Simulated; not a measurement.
Results at the PBE0-D4/def2-TZVP geometry: HOMO energy (PBE0/def2-TZVPP) -8.96 eV; HOMO–LUMO gap (B3LYP/def2-TZVPP) 4.82 eV; size of the dipole moment (PBE/def2-TZVPP) 2.83 D.

Q: Which molecule gave them?
A. `[CH3][Al-]1([F])[O]C(C(F)(F)F)=CC(C(F)(F)F)=[O+]1`
B. `[CH3][Ti-]1([F])([Cl])[O]C=CC=[O+]1`
C. `[CH3][Al-]1([Cl])[O]C=CC=[O+]1`
D. `FC(F)(F)C1=CC(C(F)(F)F)=[O+][In-]([F])([F])[O]1`

A: D. The others give `[CH3][Al-]1([Cl])[O]C=CC=[O+]1`: -7.83, 4.76, 4.76; `[CH3][Ti-]1([F])([Cl])[O]C=CC=[O+]1`: -8.01, 4.87, 5.11; `[CH3][Al-]1([F])[O]C(C(F)(F)F)=CC(C(F)(F)F)=[O+]1`: -8.56, 4.49, 2.57.

B3LYP here is the variant with VWN-RPA as its local correlation; programs differ in this.

Wall times of runs on species here: PBE0-D4/def2-TZVP vibrational analysis (2 runs), 2 to 2.2 min each. They ran on one NVIDIA H100 GPU, with 2 to 4 threads of AMD EPYC 7R13. Shared hosts and GPUs; development build.
